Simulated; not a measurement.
A structure relaxed at PBE-D4/def2-SVP, charge 0, singlet:

```xyz
15

W    -0.0435   -0.0542   -0.0808
C    -0.7657   -0.9443   -1.4196
H    -1.2177   -1.5006   -2.2552
C     0.5746   -1.6051    1.2158
H     1.0746   -1.1685    2.1138
H     1.2785   -2.3070    0.7176
H    -0.2986   -2.2083    1.5502
C    -1.6601    1.1198    0.6096
H    -1.3352    1.7292    1.4872
H    -2.5307    0.4954    0.9072
H    -2.0151    1.8063   -0.1912
C     1.5140    1.0130   -1.0312
H     1.1316    1.6681   -1.8442
H     2.2424    0.3130   -1.4975
H     2.0507    1.6432   -0.2817
```

**Question.** Give its formula, name or SMILES.

**Answer.** W(CH)Me3 (C4H10W).

**Question.** Summarise the bond lengths by kind (pairs closer than 1.2 times the sum of covalent radii, bridged metal pairs left out).

**Answer.** 4 × C–W 1.76 to 2.11 Å; 10 × C–H 1.10 to 1.12 Å. The metal has 4 neighbours: C 1.76 Å, C 2.11 Å, C 2.11 Å, C 2.11 Å.

In the def2 sets W takes a core potential; there is no spin–orbit coupling. The restricted singlet is unstable towards broken spin symmetry in Hartree–Fock (as tested in another run); at PBE-D4/def2-SVP this wasn't settled. The relaxation made no stability test and no search for a lower SCF solution.

The PBE-D4/def2-SVP relaxation behind this (15 atoms in its input) took 8.5 s of wall time on 4 threads of Arm Neoverse V2. Launch command: `dft run in.yaml --threads 4 --pin off --events-out ev --progress --plain --max-ram 4787MiB`. The host was shared with other jobs. The program was a development build.
